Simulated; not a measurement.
All-electron atom: Md2.5+ in [Hg] 5f(up 6.5, down 6.5) 6p(up 3, down 2.5) (fractional occupations, a model configuration).

Calculated with a radial shooting solver on a logarithmic mesh with Libxc functionals: scalar-relativistic Kohn-Sham, r2SCAN, spin-polarised, spherical densities, finite nucleus; meta-GGA in the generalised Kohn-Sham scheme; Fermi nuclear charge, rms radius 5.89 fm (estimated from 0.836 A^(1/3) + 0.57 fm).

Energy parts (eV):
total: -969030.05
kinetic: 1190719.13
electron-nucleus: -2498459.46
Hartree: 353961.27
exchange-correlation: -15250.98

Orbitals (lengths in bohr, moments of r in powers of bohr; r(max) is where P^2 peaks; r(90%) holds 90 % of the orbital's charge):
orbital  occ.  eigenvalue (eV)    r(max)      <r^2>  r(90%)
1s up       1        -146385.8  0.006774  0.0001988  0.0221
1s down     1        -146385.8  0.006774  0.0001988  0.0221
2s up       1        -28460.14   0.04153   0.002930  0.0777
2s down     1        -28460.14   0.04153   0.002930  0.0777
2p up       3        -22768.61   0.03659   0.002774  0.0779
2p down     3        -22768.59   0.03659   0.002774  0.0779
3s up       1        -7424.269    0.1184    0.01881   0.188
3s down     1        -7424.262    0.1184    0.01881   0.188
3p up       3        -5873.045    0.1236    0.02104   0.202
3p down     3        -5873.036    0.1236    0.02104   0.202
3d up       5        -4714.163    0.1017    0.01771   0.190
3d down     5        -4714.150    0.1017    0.01771   0.190
4s up       1        -2012.848    0.2626    0.08510   0.392
4s down     1        -2012.820    0.2626    0.08510   0.392
4p up       3        -1506.925    0.2852     0.1021   0.432
4p down     3        -1506.898    0.2852     0.1021   0.432
4d up       5        -1063.011    0.2877     0.1104   0.457
4d down     5        -1062.980    0.2877     0.1104   0.457
4f up       7        -617.6574    0.2462     0.1041   0.459
4f down     7        -617.6283    0.2462     0.1041   0.459
5s up       1        -480.4408    0.5346     0.3480   0.786
5s down     1        -480.3601    0.5346     0.3480   0.786
5p up       3        -318.8378    0.5988     0.4500   0.899
5p down     3        -318.7862    0.5989     0.4500   0.898
5d up       5        -165.9392    0.6660     0.6059    1.06
5d down     5        -165.8800    0.6661     0.6053    1.06
5f up     6.5         -27.0656    0.8028      1.377    1.70
5f down   6.5         -26.8649    0.8020      1.370    1.70
6s up       1         -84.9152     1.122      1.695    1.75
6s down     1         -84.4184     1.121      1.689    1.75
6p up       3         -47.5492     1.369      2.700    2.24
6p down   2.5         -46.9694     1.368      2.706    2.24

The highest occupied level is 5f down at -26.865 eV. Spin moment in Bohr magnetons: 0.5.

Time and hardware: the run behind this took 0.42 s of wall time on one thread (processor not recorded).
